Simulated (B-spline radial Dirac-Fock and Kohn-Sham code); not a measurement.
# Electron momentum distribution of Bk³¹⁺: Compton profiles

System: the Bk³¹⁺ ion, configuration [Kr] 4d10 4f14 5s2 5p4.

These are calculated numbers from a radial B-spline solver; the model is the impulse approximation on configuration-average Dirac-Fock orbitals. pz is in atomic units of momentum; subshell profiles are per electron, for a selection of subshells; open shells are spread over both j values by their weights.

| pz | J total | J 1s1/2 | J 3p3/2 | J 4f7/2 | J 5p3/2 |
| --- | --- | --- | --- | --- | --- |
| 0 | 3.318 | 0.00682 | 0.0354 | 0.0419 | 0.130 |
| 0.3 | 3.310 | 0.00682 | 0.0354 | 0.0419 | 0.130 |
| 0.4 | 3.304 | 0.00682 | 0.0354 | 0.0419 | 0.130 |
| 0.5 | 3.296 | 0.00682 | 0.0354 | 0.0419 | 0.130 |
| 0.6 | 3.286 | 0.00681 | 0.0354 | 0.0419 | 0.130 |
| 0.8 | 3.261 | 0.00681 | 0.0354 | 0.0419 | 0.130 |
| 1 | 3.230 | 0.00681 | 0.0354 | 0.0419 | 0.129 |
| 1.2 | 3.191 | 0.00681 | 0.0354 | 0.0419 | 0.127 |
| 1.4 | 3.147 | 0.00681 | 0.0354 | 0.0419 | 0.124 |
| 1.6 | 3.097 | 0.00681 | 0.0354 | 0.0419 | 0.120 |
| 1.8 | 3.041 | 0.00681 | 0.0354 | 0.0419 | 0.115 |
| 2 | 2.982 | 0.00681 | 0.0353 | 0.0419 | 0.110 |
| 2.5 | 2.824 | 0.00681 | 0.0353 | 0.0419 | 0.0907 |
| 3 | 2.663 | 0.00680 | 0.0352 | 0.0419 | 0.0692 |
| 4 | 2.378 | 0.00679 | 0.0348 | 0.0417 | 0.0330 |
| 5 | 2.153 | 0.00678 | 0.0340 | 0.0410 | 0.0172 |
| 7 | 1.732 | 0.00674 | 0.0312 | 0.0370 | 0.0142 |
| 10 | 1.123 | 0.00666 | 0.0239 | 0.0253 | 0.00496 |
| 15 | 0.5774 | 0.00647 | 0.0106 | 0.00896 | 0.00169 |
| 20 | 0.3332 | 0.00622 | 0.00360 | 0.00266 | 0.000961 |
| 30 | 0.1357 | 0.00557 | 0.00155 | 0.000240 | 0.000130 |
| 40 | 0.06640 | 0.00483 | 0.00132 | 2.75e-05 | 0.000113 |
| 60 | 0.02220 | 0.00337 | 0.000432 | < 1e-6 | 4.20e-05 |
| 100 | 0.005447 | 0.00146 | 3.58e-05 | < 1e-6 | 3.46e-06 |

J(0) = 3.318. The 5s1/2 subshell gives the largest part, 11 %.

Mean momentum ⟨p⟩ by subshell (a.u.): 1s1/2 124, 2s1/2 43.9, 2p1/2 56.7, 2p3/2 44.0, 3s1/2 21.6, 3p1/2 25.6, 3p3/2 21.8, 3d3/2 26.2, 3d5/2 25.1, 4s1/2 11.7, 4p1/2 13.2, 4p3/2 11.6, 4d3/2 13.2, 4d5/2 12.7, 4f5/2 14.1, 4f7/2 13.9, 5s1/2 6.71, 5p1/2 7.32, 5p3/2 6.73.
